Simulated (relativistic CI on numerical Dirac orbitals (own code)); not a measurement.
# Ts³³⁺: q coefficients and field-shift factors

These numbers are calculated, not measured: Dirac-Coulomb-Breit CI, separate exchange-only KLI orbitals for each configuration, derivatives by finite differences, unscaled Slater integrals, QED left out (own radial code, finite nucleus).

Configuration list (outside the closed core [Xe] 4f14 5d10): 5f4 6s2, 5f6, 5f5 6s, 5f3 6s2 7s, 5f2 6s2 7s2. The list is cut by size and lacks configurations that can hold low levels.

With x = (α/α₀)² − 1 an excitation energy changes as ω = ω₀ + qx; K = 2q/ω₀ is the relative enhancement. Terms are leading LS components, so labels can repeat. The field-shift factor is F = δν/δ⟨r²⟩ for the transition from the lowest level.

Lowest level 5f6 3P_0.

| Level | ω₀ (cm⁻¹) | q (cm⁻¹) | F (GHz/fm²) |
| --- | --- | --- | --- |
| 5f6 5D_1 | 69713.7 | 80870 | 32.1 |
| 5f5 6s 5G°_2 | 77869.3 | -2.254e+06 | 20400 |
| 5f5 6s 5G°_3 | 89341.3 | -2.248e+06 | 20300 |
| 5f6 7F_2 | 102133.5 | 90550 | 65.3 |
| 5f6 3H_6 | 107097.7 | 74870 | 63.9 |
| 5f6 7F_3 | 115888.1 | 85190 | 89.9 |
| 5f6 5G_4 | 125884.9 | 82790 | 103 |
| 5f6 3H_5 | 128321.6 | 79990 | 119 |
| 5f5 6s 7H°_3 | 150827.7 | -2.184e+06 | 20400 |
| 5f5 6s 7H°_4 | 151210.6 | -2.182e+06 | 20500 |
| 5f5 6s 7F°_2 | 151948.6 | -2.187e+06 | 20500 |
| 5f6 7F_0 | 152494.5 | 144400 | 175 |
| 5f5 6s 7F°_1 | 155920.4 | -2.187e+06 | 20500 |
| 5f6 7F_2 | 161208.7 | 45470 | 224 |
| 5f5 6s 7F°_0 | 161336.4 | -2.184e+06 | 20500 |
| 5f5 6s 5H°_3 | 172787.1 | -2.163e+06 | 20200 |
| 5f6 5G_6 | 173196.6 | 157300 | 92.2 |
| 5f5 6s 7H°_5 | 174423.7 | -2.176e+06 | 20500 |
| 5f6 7F_3 | 174509.0 | 154000 | 102 |
| 5f5 6s 3L°_7 | 179412.8 | -2.182e+06 | 20400 |
| 5f5 6s 3F°_2 | 179419.9 | -2.164e+06 | 20200 |
| 5f6 7F_1 | 181938.9 | 160900 | 118 |
| 5f5 6s 3K°_8 | 182034.5 | -2.178e+06 | 20400 |

At this charge transitions that keep the count of f electrons are usually good to a few per cent. Terms inside the open d or f shell come out 10 to 20 % too wide with unscaled integrals. Levels that differ in their count of f electrons can be misplaced by several ten thousand cm⁻¹, since the correlation energy of f electrons is missing or only estimated; rates across such gaps can be off by orders of magnitude.

(1) Which transition from the lowest level has the largest |K|?

Answers

(1) 5f5 6s 5G°_2 at 77869.3 cm⁻¹, K = -57.9.
